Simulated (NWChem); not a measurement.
GaNH$_{3}$Cl$_{3}$; SMILES of its parts N.[Cl][Ga]([Cl])[Cl]

```xyz
8

Ga     0.0000     0.0000    -0.0417
Cl     0.1686    -2.1222     0.3455
Cl    -1.9222     0.9150     0.3455
Cl     1.7535     1.2071     0.3455
N      0.0000     0.0000    -2.1117
H      0.7901     0.5440    -2.4637
H     -0.8662     0.4123    -2.4637
H      0.0761    -0.9563    -2.4637
```
Atoms are numbered in this order, from 1.

Program: NWChem. Pople sets run with spherical d functions. Structure relaxed at the PBE0/def2-SVP level. B3LYP is NWChem's, with the RPA form of VWN correlation. GIAO values for the isolated, static molecule; σ is the absolute isotropic shielding, δ = σ(reference) − σ with the isolated reference molecule computed at the same levels (1H: tetramethylsilane, 15N: ammonia).

For level LDA (Slater exchange, VWN5)/pcSseg-1:

- σ Ga1 (ppm) = 1344.9
- σ Cl2 (ppm) = 847.3
- δ N5 (ppm) = 66.1
- δ H6 (ppm) = 2.31

Q: Estimate the same quantities for level B3LYP/6-31G*.

A: 
| Property | Value |
|---|---|
| σ Ga1 (ppm) | 1655.0 |
| σ Cl2 (ppm) | 919.5 |
| δ N5 (ppm) | 39.4 |
| δ H6 (ppm) | 1.69 |
